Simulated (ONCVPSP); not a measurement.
Configuration tests for polonium (ONCV)

polonium (Po), optimised norm-conserving Vanderbilt (ONCV), made with ONCVPSP 4.0.1 (revPBE, scalar-relativistic). Core [Xe] 4f14 5d10, reference 6s2 6p4. Waves: 6s: rc 1.90 bohr, ncon 3, nbas 6, qcut 3.5 1/bohr, local; 6p: rc 2.35 bohr, ncon 4, nbas 7, qcut 3.9 1/bohr, 2 projectors, debl 3.4 Ha; d scattering state at 0.05 Ha: rc 2.55 bohr, ncon 4, nbas 7, qcut 4.3 1/bohr, 3 projectors, debl 1.3 Ha. Local part: the s channel. Core correction: Teter function, fcfact 6, rcfact 1.15.

Energies are relative to the spin-unpolarised reference configuration 6s2 6p4; without spin polarisation the order of configurations can differ from experiment.

```json
{"valence configuration": "6s2 6p2", "charge": "+2", "ΔE all-electron (eV)": "26.069", "error AE − PS (meV)": "-30"}
{"valence configuration": "6s2 6p1", "charge": "+3", "ΔE all-electron (eV)": "51.470", "error AE − PS (meV)": "-88"}
```

Task: What are ΔE and the potential's error for 6s2 6p3?

Result: ΔE = 9.151 eV all-electron; the error (AE − PS) is -6.3 meV.

Task: What are ΔE and the potential's error for 6s1 6p5?

Result: ΔE = 11.439 eV all-electron; the error (AE − PS) is -23 meV.

Note: ghosts flagged at negative energy: d at -32.6 eV; no localised positive-energy state flagged. A true bound ghost makes a file unfit for plane-wave use.

Time and hardware: the ONCVPSP run behind this needed 5.8 s of wall time on one thread (processor not recorded).
